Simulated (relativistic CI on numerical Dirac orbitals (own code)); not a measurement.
## Radial parameters of Th61+

Calculated at this level of theory: Dirac-Coulomb-Breit CI, separate exchange-only KLI orbitals for each configuration, model QED (radiative potential, 1s self-energy scaled to tabulated hydrogen-like ionisation energies), unscaled Slater integrals (own radial code, finite nucleus).

Slater integrals F^k, G^k are unscaled and averaged over j, outside the closed core [Ar]; ζ comes from projecting the Hamiltonian with its Breit term on Σ l·s of the shell.

- 3d10 4p: ζ(4p) = 1.5414e+06 cm⁻¹; <r>(4p) = 0.3029, <r^2>(4p) = 0.1043 (bohr units).
- 3d10 4d: ζ(4d) = 190750 cm⁻¹; <r>(4d) = 0.2988, <r^2>(4d) = 0.1023 (bohr units).
- 3d10 4f: ζ(4f) = 39995 cm⁻¹; <r>(4f) = 0.2708, <r^2>(4f) = 0.08223 (bohr units).

Averages of the first 10 configurations, taken without configuration mixing, which lowers the lowest level and can move excited configurations by several eV; other configurations of the list can lie among them:

| Configuration | Parity | States | Average energy above the lowest level (eV) |
| --- | --- | --- | --- |
| 3d10 4s | even | 2 | 0.1 |
| 3d10 4p | odd | 6 | 331.9 |
| 3d10 4d | even | 10 | 668.0 |
| 3d10 4f | odd | 14 | 917.0 |
| 3d10 5s | even | 2 | 1713.2 |
| 3d10 5p | odd | 6 | 1873.1 |
| 3d10 5d | even | 10 | 2034.9 |
| 3d10 5f | odd | 14 | 2148.5 |
| 3d10 5g | even | 18 | 2207.5 |
| 3d9 4p2 | even | 150 | 3271.7 |

Cost: the calculation behind this took 0.59 s (wall time) on one thread (processor not recorded).
